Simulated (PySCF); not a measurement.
Ge(Me)(OH)3 (CH₆GeO₃), SMILES [CH3][Ge]([OH])([OH])[OH]. Heavy atoms are numbered as in [CH3:1][Ge:2]([OH:3])([OH:4])[OH:5]. Hydrogens are named by the atom that carries them.

Geometry optimised at PBE-D3(BJ)/def2-SVP. The values are those of a single conformer.

All values below come from PySCF with PBE/def2-TZVP.

ESP charges are fitted to the potential on shells at 1.4 to 2.0 van der Waals radii. Atomic charges (e), one atom of each kind:

```json
[
 {"atom": "C1 (CH3)", "IAO": "-0.71", "ESP fit": "-0.66", "Löwdin": "…", "meta-Löwdin": "-0.58"},
 {"atom": "Ge2", "IAO": "1.37", "ESP fit": "1.08", "Löwdin": "…", "meta-Löwdin": "1.28"},
 {"atom": "O3 (OH)", "IAO": "-0.75", "ESP fit": "-0.69", "Löwdin": "-0.24", "meta-Löwdin": "-0.72"},
 {"atom": "H on C1", "IAO": "0.17", "ESP fit": "0.19", "Löwdin": "0.14", "meta-Löwdin": "0.15"},
 {"atom": "H on O3", "IAO": "0.36", "ESP fit": "0.37", "Löwdin": "…", "meta-Löwdin": "0.34"}
]
```

Q: Complete the blanks. (The exact figures need the calculation; the answer reports its results.)

A: 
- C1 (CH3), Löwdin: -0.47
- Ge2, Löwdin: 0.25
- H on O3, Löwdin: 0.17
